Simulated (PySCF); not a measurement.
Compound: Ga(OMe)3, C3H9GaO3.
Bonds: Ga1–O2, Ga1–O7, Ga1–O12, O2–C3, O7–C8, O12–C13. Hydrogens: H4, H5, H6 on C3; H9, H10, H11 on C8; H14, H15, H16 on C13.

Computed, not measured: PBE0-D3(BJ)/def2-SVP geometry optimisation, gas phase (PySCF 2.14.0).

Q: How far are the bound atoms from Ga1?

A: 3 atoms: O2 1.767 Å, O7 1.768 Å, O12 1.769 Å. The nearest atom not counted as bound is C13, at 2.80 Å (others tie with it).

Q: List the angles at Ga1.

A: 
```csv
angle,degrees,distance of the outer atoms (Å)
O2–Ga1–O12,120.3,3.07
O7–Ga1–O12,119.9,3.06
O2–Ga1–O7,119.8,3.06
```

Q: What is the shape at Ga1?

A: Planar: angles 120.3°, 119.9° and 119.8°, sum 360.0°, 0.00 Å off the plane of its three neighbours.

Q: What are the other bond lengths?

A: O2–C3, O7–C8, O12–C13 1.403 Å; C3–H4 and 8 like bonds 1.105 Å.

Q: Give some angles away from the centre.

A: Ga1–O2–C3 124.1°.

Point group: near C3h, missed by 0.22 Å at most; the miss may be what the optimiser left on a soft mode. Charge 0, singlet. No PBE0-D3(BJ)/def2-SVP frequencies stand behind this structure, so it isn't proved a minimum.

One conformer stands for the species.

Time and hardware: the PBE0-D3(BJ)/def2-SVP geometry optimisation behind this (16 atoms in its input) took 2.5 min (wall time) on one thread of Arm Neoverse N1, with a peak memory of 0.61 GiB. The host was shared, so the time is rough.
